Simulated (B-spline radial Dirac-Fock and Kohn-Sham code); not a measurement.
## Mt⁴⁺: non-radiative channels of the M5 vacancy

System: meitnerium as Mt⁴⁺, configuration [Rn] 5f14 6d5 (predicted ground configuration).

Level of theory: one-electron (LDA, Dirac) transition rates at Dirac-Fock energies; a B-spline atomic structure program. Kinetic energies are configuration averages from the vacuum level; the two-hole energies are estimated from single-hole states.

```
transition  kinetic energy (eV)  width (meV)  share (%)
   M5-N1N5               1507.2          157        2.9
   M5-N2N5               1743.7          152        2.8
   M5-N1N7               2018.4          107        2.0
   M5-N2N7               2255.9         89.0        1.6
   M5-N3N5               2380.8          201        3.7
   M5-N4N5               2744.0          297        5.5
   M5-N5N5               2850.4          318        5.9
   M5-N4N7               3257.1          184        3.4
   M5-N5N6               3333.1          294        5.5
   M5-N5N7               3366.0          476        8.8
   M5-N6N7               3845.1          884       16.4
   M5-N7N7               3876.6          597       11.1
   M5-N5O5               4023.2          120        2.2
   M5-N6O7               4698.7          102        1.9
   M5-N7O6               4723.2          130        2.4
   M5-N7O7               4728.7          159        2.9
```

The listed channels hold 79 % of the non-radiative rate. Summed by principal shells, of 5.40 eV in all: MNN 73.0 %, MNO 23.5 %, MOO 1.9 %, MNP 1.4 %, MOP 0.2 %.

Values without a named source are computed, but for edge energies of neutral atoms, which are taken from tables.
